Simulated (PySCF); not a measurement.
Molecule: `CC(C)BP`, C3H10BP.

Molfile (atoms numbered from 1):
```
C3H10BP
     RDKit          3D

 15 14  0  0  0  0  0  0  0  0999 V2000
   -1.6074   -0.3810   -0.7008 C   0  0  0  0  0  0  0  0  0  0  0  0
   -0.3457   -0.3652    0.1613 C   0  0  0  0  0  0  0  0  0  0  0  0
   -0.4651    0.6632    1.2991 C   0  0  0  0  0  0  0  0  0  0  0  0
    0.9433    0.0419   -0.6422 B   0  0  0  0  0  0  0  0  0  0  0  0
    2.5596   -0.9119   -0.5463 P   0  0  0  0  0  0  0  0  0  0  0  0
   -2.4971   -0.6400   -0.1022 H   0  0  0  0  0  0  0  0  0  0  0  0
   -1.7872    0.6066   -1.1557 H   0  0  0  0  0  0  0  0  0  0  0  0
   -1.5358   -1.1134   -1.5198 H   0  0  0  0  0  0  0  0  0  0  0  0
   -0.2167   -1.3599    0.6246 H   0  0  0  0  0  0  0  0  0  0  0  0
   -1.3496    0.4479    1.9217 H   0  0  0  0  0  0  0  0  0  0  0  0
    0.4159    0.6576    1.9600 H   0  0  0  0  0  0  0  0  0  0  0  0
   -0.5819    1.6860    0.9047 H   0  0  0  0  0  0  0  0  0  0  0  0
    0.8924    0.9606   -1.4329 H   0  0  0  0  0  0  0  0  0  0  0  0
    3.5442    0.1109   -0.5565 H   0  0  0  0  0  0  0  0  0  0  0  0
    2.6295   -1.2905    0.8221 H   0  0  0  0  0  0  0  0  0  0  0  0
  1  2  1  0
  2  3  1  0
  2  4  1  0
  4  5  1  0
  1  6  1  0
  1  7  1  0
  1  8  1  0
  2  9  1  0
  3 10  1  0
  3 11  1  0
  3 12  1  0
  4 13  1  0
  5 14  1  0
  5 15  1  0
M  END
```

Spin–spin couplings on one PBE0-D3(BJ)/def2-SVP geometry, PySCF 2.14.0 with density-fitted response routines, gas phase, non-relativistic, equivalent pairs averaged (spin–dipole term only in couplings to heteroatoms); isotopes ³¹P, ¹H, ¹³C, ¹¹B; basis pcJ-1.

**Question.** How do the couplings (Hz) change with the functional? Times are CPU seconds on 1 thread of an Arm Neoverse V2, shared host.

**Answer.** 
```tsv
functional	functions	¹J(P5,H14)	¹J(C1,H6)	¹J(C2,H9)	¹J(B4,H13)	¹J(B4,P5)	¹J(C2,B4)	¹J(C1,C2)	core-s
HF	239	314.6	160.6	154.9	150.8	117.9	75.5	57.8	31
LDA	239	206.0	101.8	98.0	109.3	6.1	36.8	17.9	20
PBE	239	213.1	121.9	117.6	130.6	31.2	47.2	26.1	28
KT2	239	261.7	128.1	122.8	135.8	17.7	37.6	18.1	30
PBE0	239	228.6	125.8	121.8	131.7	44.4	51.0	30.5	42
B97-2	239	256.3	120.2	115.5	133.1	71.9	52.5	29.9	41
BHandHLYP	239	272.1	143.2	138.1	145.1	66.8	60.0	39.9	48
CAM-B3LYP	239	234.9	130.8	126.0	135.9	42.2	52.1	32.0	62
```
